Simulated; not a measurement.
The numbers below are computed, except where a source is named.
Species: the palladium ion Pd27+. Configuration: [Ar] 3d1. Code: a radial shooting solver on a logarithmic mesh with Libxc functionals. Model: Dirac Kohn-Sham, PBE, spin-unpolarised, spherical densities, finite nucleus; open shells are shared between the two j in proportion to 2j + 1; Fermi nuclear charge, rms radius 4.5318 fm.

Unscreened Slater integrals over Kohn-Sham orbitals (eV). Large and small components are both included.

integral          value
F0(3d5/2,3d5/2)  80.966
F2(3d5/2,3d5/2)  41.663
F4(3d5/2,3d5/2)  26.904
F0(3d5/2,3d3/2)  81.289
F2(3d5/2,3d3/2)  41.767
G2(3d5/2,3d3/2)  41.508
G4(3d5/2,3d3/2)  26.799
F0(3d5/2,3p3/2)  75.194
F2(3d5/2,3p3/2)  36.268
G1(3d5/2,3p3/2)  38.935
G3(3d5/2,3p3/2)  25.969
F0(3d5/2,3p1/2)  76.235
G3(3d5/2,3p1/2)  26.802
F0(3d3/2,3d3/2)  81.618
F2(3d3/2,3d3/2)  41.877
F0(3d3/2,3p3/2)  75.444
F2(3d3/2,3p3/2)  36.232
G1(3d3/2,3p3/2)  38.702
G3(3d3/2,3p3/2)  25.812
F0(3d3/2,3p1/2)  76.496
G1(3d3/2,3p1/2)  40.468
F0(3p3/2,3p3/2)  71.781
F2(3p3/2,3p3/2)  36.155
F0(3p3/2,3p1/2)  72.629
G2(3p3/2,3p1/2)  36.363
F0(3p1/2,3p1/2)  73.520

Timing: the run behind this took 0.08 s (wall time) on one thread (processor not recorded).
